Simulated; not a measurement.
A nudged elastic band was laid between two geometries of CH7NO2Si (12 atoms, charge 0, multiplicity 1).

The calculation used an electronic-structure code, RKS PBE0-D4/def2-SVP.

| Property | Result |
| --- | --- |
| movable images | 7 |
| climbing image | yes |
| spring | 5.0 eV/Å² |
| optimiser | quadratic models (default) |
| start path | through a guess of the saddle point |
| force threshold | 0.05 eV/Å |
| iteration limit | 60 |
| end points | relaxed |

First end point:

```xyz
12
Properties=species:S:1:pos:R:3
O -1.504 -0.793 0.841
C -0.399 -0.892 0.010
O -0.743 -1.786 -1.007
N -0.053 0.383 -0.516
Si 0.994 1.514 0.300
H -1.852 -1.685 0.963
H 0.484 -1.271 0.574
H -0.009 -1.805 -1.631
H -0.829 0.767 -1.052
H 2.175 0.740 0.788
H 0.395 2.237 1.467
H 1.418 2.537 -0.702
```

Last end point:

```xyz
12
Properties=species:S:1:pos:R:3
O -1.397 -0.687 0.482
C -0.113 -0.941 0.059
O -0.056 -1.898 -0.935
N 0.404 0.357 -0.388
Si 0.953 1.616 1.145
H -1.646 -1.324 1.160
H 0.556 -1.281 0.870
H -0.819 -1.765 -1.514
H -0.299 0.826 -0.965
H 1.227 0.199 -0.971
H -0.381 2.359 1.007
H 1.646 2.484 0.082
```

Task: Which bonds break or form, and what moves?

Result: Bonds broken: Si5–H10. Bonds formed: N4–H10.

Task: What energy profile does the band end with?

Result: It converged. The highest image is number 4 of 0 to 8, 69.0 kcal/mol above the first end and 36.2 kcal/mol above the last; the last end lies 32.9 kcal/mol above the first. Neighbouring images differ by up to 2.3 eV, so the band resolves the path poorly. A vibrational analysis at the climbing image gives one clearly imaginary mode, 1534i cm⁻¹: a first-order saddle point. The orbitals stay closed-shell, which can raise the energy where a bond breaks towards radicals; this wasn't checked here.

```csv
image,path coordinate (Å),energy (kcal/mol),Si5–H10 (Å),N4–H10 (Å)
0,0.00,0.0,1.49,2.61
1,0.86,0.6,1.49,2.65
2,1.72,0.8,1.49,2.65
3,2.58,16.3,1.47,2.19
4,3.44,69.0,1.62,1.38
5,4.08,40.9,2.17,1.03
6,4.73,33.8,2.52,1.02
7,5.38,33.1,2.55,1.02
8,6.03,32.9,2.56,1.02
```

Task: What is the geometry of the highest image?

Result: 
```xyz
12
Properties=species:S:1:pos:R:3
O -1.529 -0.570 0.452
C -0.219 -0.856 0.076
O -0.163 -1.987 -0.725
N 0.324 0.312 -0.540
Si 1.160 1.647 0.573
H -1.875 -1.339 0.921
H 0.420 -1.088 0.953
H -0.785 -1.860 -1.454
H -0.164 0.592 -1.393
H 1.683 0.376 -0.284
H 0.255 1.866 1.757
H 0.970 2.852 -0.303
```

The band took 18 iterations and roughly 11 core-minutes.

Run time: 5.9 min on 2 threads of Arm Neoverse V1 (shared host), peak memory 0.24 GiB.
